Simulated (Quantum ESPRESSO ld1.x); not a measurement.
All-electron atom: the polonium ion Po0.25+ in [Xe] 4f14 5d10 6s1.75 6p4 (fractional occupations, a model configuration).

All-electron calculation, Dirac Kohn-Sham, LDA (Slater exchange, VWN5 correlation), spin-unpolarised, spherical densities, point nucleus; open shells fill j = l - 1/2 first. Program: ld1.x of Quantum ESPRESSO 7.5.

Energy parts (eV):
part                    energy
total                  -605069
kinetic                 711009
electron-nucleus      -1537176
Hartree                 231851
exchange-correlation    -10754

Orbitals (lengths in bohr, moments of r in powers of bohr):
| orbital | occ. | eigenvalue (eV) | <r^4> | small-component weight |
|---|---|---|---|---|
| 1s1/2 | 2 | -93044.263 | 3.137e-07 | 1.03e-01 |
| 2s1/2 | 2 | -16779.972 | 0.00004449 | 2.39e-02 |
| 2p1/2 | 2 | -16131.784 | 0.00002608 | 2.40e-02 |
| 2p3/2 | 4 | -13677.334 | 0.00004329 | 2.10e-02 |
| 3s1/2 | 2 | -4072.843 | 0.001601 | 8.08e-03 |
| 3p1/2 | 2 | -3779.433 | 0.001381 | 8.03e-03 |
| 3p3/2 | 4 | -3228.077 | 0.002003 | 7.14e-03 |
| 3d3/2 | 4 | -2748.112 | 0.001302 | 7.04e-03 |
| 3d5/2 | 6 | -2631.629 | 0.001453 | 6.80e-03 |
| 4s1/2 | 2 | -947.689 | 0.03454 | 2.82e-03 |
| 4p1/2 | 2 | -819.640 | 0.03613 | 2.72e-03 |
| 4p3/2 | 4 | -682.593 | 0.05146 | 2.38e-03 |
| 4d3/2 | 4 | -474.512 | 0.05804 | 2.17e-03 |
| 4d5/2 | 6 | -448.944 | 0.06436 | 2.09e-03 |
| 4f5/2 | 6 | -177.993 | 0.08921 | 1.73e-03 |
| 5s1/2 | 2 | -173.362 | 0.7697 | 7.95e-04 |
| 4f7/2 | 8 | -172.011 | 0.09426 | 1.70e-03 |
| 5p1/2 | 2 | -128.136 | 1.011 | 7.07e-04 |
| 5p3/2 | 4 | -100.733 | 1.507 | 5.94e-04 |
| 5d3/2 | 4 | -37.124 | 3.874 | 4.03e-04 |
| 5d5/2 | 6 | -33.659 | 4.492 | 3.78e-04 |
| 6s1/2 | 1.75 | -18.899 | 34.09 | 1.35e-04 |
| 6p1/2 | 2 | -9.363 | 84.24 | 8.79e-05 |
| 6p3/2 | 2 | -6.804 | 150.9 | 6.50e-05 |

The highest occupied level is 6p3/2 at -6.804 eV. Summed over all electrons, <r^2> = 71.84 bohr^2, which gives a Langevin (diamagnetic) susceptibility term of -56.9 x 10^-6 cm^3/mol. The density falls to 0.001 e/bohr^3 at r = 4.61 bohr.

The run behind this needed 1.7 s (wall time) on one thread (processor not recorded).
